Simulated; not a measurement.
Species: Ga₂H₆, charge 0, singlet. Ga2H6 (SMILES [GaH3].[GaH3]).
B3LYP-D3(BJ)/def2-TZVP minimum from the program:
```xyz
8

Ga     1.3073    -0.0025     0.0010
Ga    -1.3073     0.0025    -0.0010
H      0.0023     1.1770     0.0046
H      1.9571    -0.0093     1.4134
H      1.9593     0.0017    -1.4103
H     -0.0023    -1.1770    -0.0046
H     -1.9593    -0.0017     1.4103
H     -1.9571     0.0093    -1.4134
```
Charge 0, spin multiplicity 1.

Total energies in cc-pVTZ, 12 correlated electrons, 28 frozen orbitals. Open shells are spin-unrestricted; no spin-orbit coupling. Correlated methods leave the cores frozen (noble-gas shells, and filled d and f shells in the p block). No relativity.

```json
[
 {"method": "HF", "program": "unnamed code", "energy (Eh)": "-3850.02918", "minus CCSDT(Q) (mEh)": "248.17"},
 {"method": "MP2", "program": "unnamed code", "energy (Eh)": "-3850.22815", "minus CCSDT(Q) (mEh)": "49.20"},
 {"method": "CCSD", "program": "unnamed code", "energy (Eh)": "-3850.27079", "minus CCSDT(Q) (mEh)": "6.55"},
 {"method": "CCSD(T)", "program": "unnamed code", "energy (Eh)": "-3850.27614", "minus CCSDT(Q) (mEh)": "1.21"},
 {"method": "CCSDT(Q)", "program": "unnamed code", "energy (Eh)": "-3850.27735", "minus CCSDT(Q) (mEh)": "0.00"}
]
```

Rough core times of the program's runs on a shared machine: CCSD(T) under 20 s, CCSDT(Q) 20 min.
